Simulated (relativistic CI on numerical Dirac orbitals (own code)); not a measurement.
**Line list: Electric-dipole lines, No29+**

Calculated at this level of theory: Dirac-Coulomb-Breit CI, KLI orbitals optimised for each configuration, model QED, unscaled Slater integrals (own radial code, finite nucleus).

Configurations in the expansion (outside the closed core [Kr] 4d10 4f14): 5s²5p⁶5d⁵, 5s²5p⁶5d⁴5f, 5s²5p⁵5d⁶, 5s²5p⁶5d⁴6p, 5s²5p⁶5d³5f6s, 5s²5p⁶5d³6s6p, 5s²5p⁶5d³6s², 5s²5p⁶5d²5f6s², 5s²5p⁶5d²6s²6p, 5p⁶5d⁷, 5p⁵5d⁸. Double excitations out of closed p, d and f shells are left out; levels of such configurations are missing from the list, as are those of other unlisted configurations, and high levels can miss mixing partners.

| λ vac (Å) | Lower | Upper | A (s⁻¹) | E lower (cm⁻¹) | E upper (cm⁻¹) |
| --- | --- | --- | --- | --- | --- |
| 60.400 | 5s²5p⁶5d⁵ ⁴P5/2 [1] | 5s²5p⁶5d⁴5f ⁴H°7/2 [196] | 5.87e+10 | 0 | 1655628 |
| 67.530 | 5s²5p⁶5d⁵ ⁴G7/2 [3] | 5s²5p⁶5d⁴5f ²H°9/2 [188] | 3.90e+10 | 166727 | 1647541 |
| 67.809 | 5s²5p⁶5d⁵ ²H11/2 [5] | 5s²5p⁶5d⁴5f ²H°9/2 [188] | 5.35e+10 | 172819 | 1647541 |
| 70.881 | 5s²5p⁶5d⁵ ⁴G7/2 [3] | 5s²5p⁶5d⁴5f ²H°9/2 [140] | 4.68e+10 | 166727 | 1577546 |
| 70.941 | 5s²5p⁶5d⁵ ⁶S5/2 [2] | 5s²5p⁶5d⁴5f ⁴D°7/2 [123] | 1.36e+11 | 137826 | 1547441 |
| 71.656 | 5s²5p⁶5d⁵ ²G9/2 [6] | 5s²5p⁵5d⁶ ²I°11/2 [143] | 4.50e+10 | 183622 | 1579175 |
| 71.740 | 5s²5p⁶5d⁵ ²G9/2 [6] | 5s²5p⁶5d⁴5f ²H°9/2 [140] | 4.54e+10 | 183622 | 1577546 |
| 71.822 | 5s²5p⁶5d⁵ ⁴G7/2 [3] | 5s²5p⁶5d⁴5f ⁴I°9/2 [129] | 3.86e+10 | 166727 | 1559067 |
| 72.086 | 5s²5p⁶5d⁵ ²G9/2 [6] | 5s²5p⁶5d⁴5f ⁴I°11/2 [134] | 1.02e+11 | 183622 | 1570859 |
| 72.101 | 5s²5p⁶5d⁵ ⁴D3/2 [4] | 5s²5p⁶5d⁴5f ²P°3/2 [127] | 1.10e+11 | 169873 | 1556823 |
| 72.137 | 5s²5p⁶5d⁵ ²H11/2 [5] | 5s²5p⁶5d⁴5f ⁴I°9/2 [129] | 8.09e+10 | 172819 | 1559067 |
| 72.212 | 5s²5p⁶5d⁵ ⁶S5/2 [2] | 5s²5p⁶5d⁴5f ⁴P°5/2 [109] | 8.85e+10 | 137826 | 1522630 |
| 72.339 | 5s²5p⁶5d⁵ ⁴D3/2 [4] | 5s²5p⁶5d⁴5f ⁶F°5/2 [124] | 9.96e+10 | 169873 | 1552247 |
| 72.426 | 5s²5p⁶5d⁵ ⁴G7/2 [3] | 5s²5p⁶5d⁴5f ⁴D°7/2 [123] | 9.67e+10 | 166727 | 1547441 |
| 72.683 | 5s²5p⁶5d⁵ ²F7/2 [9] | 5s²5p⁶5d⁴5f ²G°7/2 [141] | 1.15e+11 | 202110 | 1577944 |
| 72.752 | 5s²5p⁶5d⁵ ²H11/2 [5] | 5s²5p⁶5d⁴5f ²K°13/2 [122] | 1.72e+11 | 172819 | 1547348 |
| 73.004 | 5s²5p⁶5d⁵ ²F7/2 [9] | 5s²5p⁶5d⁴5f ⁴P°5/2 [135] | 9.53e+10 | 202110 | 1571902 |
| 73.074 | 5s²5p⁶5d⁵ ²D5/2 [7] | 5s²5p⁶5d⁴5f ⁴G°7/2 [130] | 8.41e+10 | 191600 | 1560067 |
| 73.174 | 5s²5p⁶5d⁵ ⁴G7/2 [3] | 5s²5p⁶5d⁴5f ⁴G°9/2 [114] | 4.33e+10 | 166727 | 1533341 |
| 73.248 | 5s²5p⁶5d⁵ ²D5/2 [7] | 5s²5p⁶5d⁴5f ²P°3/2 [127] | 1.35e+11 | 191600 | 1556823 |
| 73.290 | 5s²5p⁶5d⁵ ²D3/2 [10] | 5s²5p⁶5d⁴5f ⁴G°5/2 [156] | 9.50e+10 | 240155 | 1604600 |
| 73.324 | 5s²5p⁶5d⁵ ²G9/2 [6] | 5s²5p⁶5d⁴5f ⁴D°7/2 [123] | 7.12e+10 | 183622 | 1547441 |
| 73.340 | 5s²5p⁶5d⁵ ²H11/2 [5] | 5s²5p⁶5d⁴5f ⁴H°11/2 [117] | 4.46e+10 | 172819 | 1536338 |
| 73.501 | 5s²5p⁶5d⁵ ²H11/2 [5] | 5s²5p⁶5d⁴5f ⁴G°9/2 [114] | 4.25e+10 | 172819 | 1533341 |
| 73.504 | 5s²5p⁶5d⁵ ⁴P5/2 [1] | 5s²5p⁶5d⁴5f ⁴G°7/2 [50] | 1.17e+11 | 0 | 1360477 |
| 73.694 | 5s²5p⁶5d⁵ ²F7/2 [9] | 5s²5p⁶5d⁴5f ⁴I°9/2 [129] | 5.71e+10 | 202110 | 1559067 |
| 73.752 | 5s²5p⁶5d⁵ ⁴G7/2 [3] | 5s²5p⁶5d⁴5f ⁴P°5/2 [109] | 8.58e+10 | 166727 | 1522630 |
| 73.863 | 5s²5p⁶5d⁵ ²H11/2 [5] | 5s²5p⁶5d⁴5f ⁴G°11/2 [111] | 8.59e+10 | 172819 | 1526667 |
| 74.090 | 5s²5p⁶5d⁵ ²G9/2 [6] | 5s²5p⁶5d⁴5f ⁴G°9/2 [114] | 5.52e+10 | 183622 | 1533341 |
| 74.875 | 5s²5p⁶5d⁵ ²G9/2 [6] | 5s²5p⁵5d⁶ ⁴D°7/2 [108] | 1.50e+11 | 183622 | 1519181 |
| 74.968 | 5s²5p⁶5d⁵ ²H11/2 [5] | 5s²5p⁵5d⁶ ²G°9/2 [104] | 1.39e+11 | 172819 | 1506723 |
| 75.071 | 5s²5p⁶5d⁵ ⁴G7/2 [3] | 5s²5p⁶5d⁴5f ⁴H°7/2 [101] | 3.91e+10 | 166727 | 1498803 |
| 75.296 | 5s²5p⁶5d⁵ ⁶S5/2 [2] | 5s²5p⁶5d⁴5f ⁴D°3/2 [86] | 7.87e+10 | 137826 | 1465925 |
| 75.646 | 5s²5p⁶5d⁵ ²D5/2 [7] | 5s²5p⁶5d⁴5f ⁴D°3/2 [106] | 1.28e+11 | 191600 | 1513542 |
| 75.835 | 5s²5p⁶5d⁵ ⁴G7/2 [3] | 5s²5p⁵5d⁶ ⁴P°5/2 [96] | 1.28e+11 | 166727 | 1485386 |
| 76.035 | 5s²5p⁶5d⁵ ²G9/2 [6] | 5s²5p⁶5d⁴5f ⁴H°7/2 [101] | 9.09e+10 | 183622 | 1498803 |
| 76.152 | 5s²5p⁶5d⁵ ⁴P5/2 [1] | 5s²5p⁶5d⁴5f ⁴G°5/2 [47] | 1.46e+11 | 0 | 1313163 |
| 76.975 | 5s²5p⁶5d⁵ ⁴P5/2 [1] | 5s²5p⁵5d⁶ ²P°3/2 [46] | 9.39e+10 | 0 | 1299124 |
| 77.034 | 5s²5p⁶5d⁵ ²H11/2 [5] | 5s²5p⁵5d⁶ ²H°11/2 [89] | 4.93e+10 | 172819 | 1470945 |
| 77.395 | 5s²5p⁶5d⁵ ⁴P5/2 [1] | 5s²5p⁵5d⁶ ²P°3/2 [45] | 1.04e+11 | 0 | 1292072 |
| 78.232 | 5s²5p⁶5d⁵ ²H11/2 [5] | 5s²5p⁵5d⁶ ²G°9/2 [78] | 3.57e+10 | 172819 | 1451071 |
| 78.244 | 5s²5p⁶5d⁵ ⁴P5/2 [1] | 5s²5p⁵5d⁶ ⁴D°7/2 [44] | 3.51e+10 | 0 | 1278047 |
| 79.164 | 5s²5p⁶5d⁵ ⁴P5/2 [1] | 5s²5p⁶5d⁴5f ⁴G°5/2 [43] | 6.11e+10 | 0 | 1263202 |
| 79.642 | 5s²5p⁶5d⁵ ²H11/2 [5] | 5s²5p⁵5d⁶ ²H°11/2 [71] | 3.24e+10 | 172819 | 1428440 |
| 79.731 | 5s²5p⁶5d⁵ ⁶S5/2 [2] | 5s²5p⁵5d⁶ ²F°5/2 [57] | 6.32e+10 | 137826 | 1392046 |

Terms are leading LS components. Brackets give the number of a level in order of energy, since labels repeat. The list gives strong lines, with weight on those to low levels, without lines whose two gauges differ by over a factor of 2.5, among the lowest 200 of 1569 levels, so that lines to higher ones, which can be the strongest, are missing. Levels whose partners in the same complex of configurations lie outside the list can be far off, and so can their lines. Rates are taken at the computed energies, electric ones in the length gauge.

At this charge energies of transitions that change n are usually good to better than 1 %, and those within a shell (Δn = 0) to a few per cent. Terms inside the open d or f shell come out 10 to 20 % too wide with unscaled integrals.

LS names give the leading component of a level, which can be under half, so a name can repeat, a term be missing and a line seem to break the LS rules.

The run behind this needed 2.2 s (wall time) on one thread of Arm Neoverse N1. The host was shared, so the time is rough.
